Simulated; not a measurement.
Pr III, 57 electrons, occupied as [Xe] 4f2 6p1 (not the ground configuration).

All-electron calculation, Dirac Kohn-Sham, HCTH/407, spin-unpolarised, spherical densities, finite nucleus; open shells fill j = l - 1/2 first; Fermi nuclear charge, rms radius 4.8919 fm. Program: a radial shooting solver on a logarithmic mesh with Libxc functionals.

Energy parts (hartree):
part                       energy
total                  -9246.8478
kinetic                 9943.8719
electron-nucleus      -22513.6220
Hartree                 3544.5745
exchange-correlation    -221.6721

Orbitals (lengths in bohr, moments of r in powers of bohr; r(90%) holds 90 % of the orbital's charge):
| orbital | occ. | eigenvalue (hartree) | r(90%) | <r^2> |
|---|---|---|---|---|
| 1s1/2 | 2 | -1535.620 | 0.0435 | 0.0007903 |
| 2s1/2 | 2 | -247.9669 | 0.159 | 0.01248 |
| 2p1/2 | 2 | -234.5177 | 0.142 | 0.009129 |
| 2p3/2 | 4 | -216.7986 | 0.150 | 0.01038 |
| 3s1/2 | 2 | -54.26195 | 0.400 | 0.08461 |
| 3p1/2 | 2 | -48.52650 | 0.393 | 0.07951 |
| 3p3/2 | 4 | -45.01032 | 0.410 | 0.08693 |
| 3d3/2 | 4 | -34.98354 | 0.383 | 0.07074 |
| 3d5/2 | 6 | -34.22390 | 0.388 | 0.07284 |
| 4s1/2 | 2 | -11.49884 | 0.892 | 0.4350 |
| 4p1/2 | 2 | -9.34406 | 0.928 | 0.4627 |
| 4p3/2 | 4 | -8.58114 | 0.967 | 0.5032 |
| 4d3/2 | 4 | -5.03169 | 1.07 | 0.5933 |
| 4d5/2 | 6 | -4.89649 | 1.09 | 0.6094 |
| 4f5/2 | 2 | -0.87430 | 1.70 | 1.284 |
| 4f7/2 | 0 | -0.85925 | 1.72 | 1.309 |
| 5s1/2 | 2 | -2.16565 | 2.10 | 2.412 |
| 5p1/2 | 2 | -1.56540 | 2.36 | 2.988 |
| 5p3/2 | 4 | -1.45000 | 2.46 | 3.268 |
| 6p1/2 | 1 | -0.43988 | 6.00 | 19.48 |
| 6p3/2 | 0 | -0.42323 | 6.20 | 20.92 |

The highest occupied level is 6p1/2 at -11.970 eV. The configuration is held as typed, so some empty levels lie below it. The density falls to 0.001 e/bohr^3 at r = 4.62 bohr.

Timing: the run behind this took 0.18 s of wall time on one thread (processor not recorded).
